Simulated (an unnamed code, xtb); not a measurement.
One start, two levels: ClH5O2Si2 (intended: SMILES O[Si](O)([SiH3])Cl), H8 moved onto Si2.

```xyz
10

O      0.9153    -0.0168     1.6145
Si     0.0749    -0.6106     0.2409
O     -1.4291    -1.2765     0.7327
Si    -0.2807     1.0624    -1.1969
Cl     1.2257    -2.0910    -0.6907
H      0.3001     0.6459     2.0185
H     -1.8394    -1.6150    -0.1027
H      1.1062     0.1709    -0.4567
H      1.0104     1.6254    -1.6182
H     -1.0836     2.1053    -0.5416
```
Charge 0, spin multiplicity 1.

With GFN2-xTB (xtb) the first stationary point (minimum of the loosely bound pieces) lies 282.9 kJ/mol below the start; it ends as a complex of ClH3O2Si + H2Si (closest contact H6···H10 1.8 Å), SMILES O[SiH](O)Cl.[SiH2]; point group C1.

Question: What does PBE0/def2-TZVP, restricted as run in the unnamed code give from the same start?

Answer: A different structure: the first stationary point (minimum) lies 383.0 kJ/mol below the start; the intended bonds are there; point group C1.
Distances (Å): O1–Si2 1.627, O1–H6 0.960, Si2–O3 1.638, Si2–Si4 2.333, Si2–Cl5 2.074, O3–H7 0.959, Si4–H8 1.485, Si4–H9 1.487, Si4–H10 1.486; angles (°): Si2–O1–H6 118.3, O1–Si2–O3 108.5, O1–Si2–Si4 107.6, O1–Si2–Cl5 111.0, O3–Si2–Si4 114.8, O3–Si2–Cl5 106.5, Si4–Si2–Cl5 108.5, Si2–O3–H7 117.5, Si2–Si4–H8 110.0, Si2–Si4–H9 108.6, Si2–Si4–H10 110.3, H8–Si4–H9 109.2, H8–Si4–H10 109.6, H9–Si4–H10 109.1. GFN2-xTB: Distances between the pieces and their soft modes are only loosely converged.
PBE0: Another start of this set ends 95.5 kJ/mol lower at this level (O[Si@@H](Cl)O[SiH3]; C1). Bonds are judged by distance (1.2 times the sum of covalent radii, 1.32 for bridging hydrogen, 1.5 where pieces are held stiffly; atoms across a flat four-ring of two O, N, S or halogen bridges, and doubly bridged s-block atoms, are not joined).
